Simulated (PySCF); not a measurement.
H$_{3}$BeFOSi (SMILES [F][Be][O][SiH3]), singlet, geometry from GFN2-xTB (such geometries of metal compounds can be far from the true shape).

Here is a job for PySCF.
```python
from pyscf import gto, scf, dft, solvent

mol = gto.M(
    atom='''
Be    0.607897    0.199153    1.187850
F     1.368338    0.427130    2.316873
O    -0.049722   -0.037683   -0.018912
Si   -0.810153   -0.246512   -1.434417
H    -2.224635   -0.422597   -1.105635
H    -0.225601   -1.434675   -2.056561
H    -0.556474    0.969135   -2.207914
''',
    basis='cc-pvdz',
    charge=0,
    spin=0,
    verbose=3,
)

mf = dft.RKS(mol)
mf.xc = 'pbe0'
mf = mf.PCM()
mf.with_solvent.method = 'IEF-PCM'
mf.with_solvent.eps = 78.3553
mf.with_solvent.vdw_scale = 1.1
mf.kernel()
```

Question: What is the computed HOMO-LUMO gap (PBE0/cc-pVDZ, IEF-PCM(water) (PySCF))?

Answer: 8.91 eV

Question: Predict the HOMO energy from PBE0/cc-pVDZ, IEF-PCM(water).

Answer: -8.56 eV

Question: Give the total energy at the level PBE0/cc-pVDZ, IEF-PCM(water).

Answer: -480.9588 Eh

Question: Estimate the number of basis functions that PBE0/cc-pVDZ, IEF-PCM(water) returns for this input.

Answer: 75

Question: What nuclear repulsion energy does PBE0/cc-pVDZ, IEF-PCM(water) give?

Answer: 126.8565 Eh

Question: Give the Mulliken (on the basis functions themselves) charges in atom order at the level PBE0/cc-pVDZ, IEF-PCM(water).

Answer: Be1 0.39, F2 -0.34, O3 -0.28, Si4 0.47, H5 -0.08, H6 -0.08, H7 -0.08
